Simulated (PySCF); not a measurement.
CH2Li2, SMILES [Li][CH2][Li]. Atoms are numbered in the order given.

```xyz
5

C      0.0000     0.0000    -0.3338
H      0.0000     0.8865    -0.9947
H      0.0000    -0.8865    -0.9947
Li    -1.6603     0.0000     0.6653
Li     1.6603     0.0000     0.6653
```
Charge 0, spin multiplicity 1.

Geometry: r2SCAN-D4/def2-TZVPD.

Computed with PBE/def2-TZVPD in PySCF.

Mulliken values depend strongly on the basis, most of all with diffuse functions as here. ESP charges are fitted to the potential on shells at 1.4 to 2.0 van der Waals radii. Atomic charges (e):

```tsv
atom	ESP fit	IAO	meta-Löwdin	Mulliken
C1	…	-1.42	-1.22	-1.78
H2	…	0.10	0.07	0.33
H3	…	0.10	0.07	0.33
Li4	…	0.61	0.54	0.57
Li5	…	0.61	0.54	0.57
```

Problem. Complete the blanks. (Estimate from the structure and the level; the computed values follow.)

Solution. 
- C1, ESP fit: -2.04
- H2, ESP fit: 0.34
- H3, ESP fit: 0.34
- Li4, ESP fit: 0.68
- Li5, ESP fit: 0.68
